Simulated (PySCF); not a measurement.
Species: In(OMe2)Cl3, C2H6Cl3InO.
Cartesian coordinates in Å at the PBE0-D3(BJ)/def2-SVP level; atoms count from 1:
```
atom  x, y, z in Å
In1    0.3940   -0.3251   -1.9215
O2     0.1398   -0.2703    0.3264
C3    -1.1678   -0.5173    0.8252
C4     0.8570    0.7414    1.0183
H5    -1.5827   -1.3463    0.2376
H6    -1.8011    0.3776    0.7105
H7    -1.1077   -0.8067    1.8857
H8     0.3440    1.7126    0.9247
H9     0.9535    0.4638    2.0793
H10    1.8526    0.7982    0.5594
Cl11   2.7301   -0.2222   -2.0269
Cl12  -0.8044    1.6545   -2.2892
Cl13  -0.7767   -2.3124   -2.3072
```

The closed-shell ground state was solved at several levels (PySCF, density fitting, gas phase). Atoms past krypton carry effective core potentials; spin–orbit coupling is left out.

| level | basis functions | HOMO (eV) | LUMO (eV) | gap (eV) | dipole (D) |
| --- | --- | --- | --- | --- | --- |
| PBE0/pcSseg-1 (def2-TZVP on In) | 203 | -8.85 | -2.07 | 6.78 | 5.33 |
| wB97X-D/pcSseg-1 (def2-TZVP on In) | 203 | -10.79 | -0.41 | 10.38 | 5.43 |

Task: Estimate the row for wB97X-D/def2-SVPD, a basis of 224 functions; the other rows only guide the guess.

Result: HOMO -10.76 eV, LUMO -0.54 eV, gap 10.22 eV, dipole 5.25 D.

Task: Over all these levels, which gives the widest orbital gap and which the narrowest?

Result: wB97X-D/pcSseg-1 (def2-TZVP on In) (range-separated hybrid) has the widest, 10.38 eV, and PBE0/pcSseg-1 (def2-TZVP on In) (global hybrid, 25 % exact exchange) the narrowest, 6.78 eV. The two share the basis. From the narrowest to the widest the HOMO moves by -1.94 eV and the LUMO by +1.66 eV.

Task: How far do the dipole and the HOMO energy spread over the levels?

Result: The dipole runs from 5.25 to 5.43 D (mean 5.33 D) and the HOMO from -10.79 to -8.85 eV.

Wall-clock times with 13 atoms in the input: PBE0/pcSseg-1 In:def2-TZVP NMR shielding, 36 s; wB97X-D/pcSseg-1 In:def2-TZVP NMR shielding, 43 s; TDDFT wB97X-D/def2-SVPD, 6.5 min. They ran on one thread of Arm Neoverse V2. The times give a sense of scale, and aren't a controlled comparison. The hosts were shared, so the times are rough.
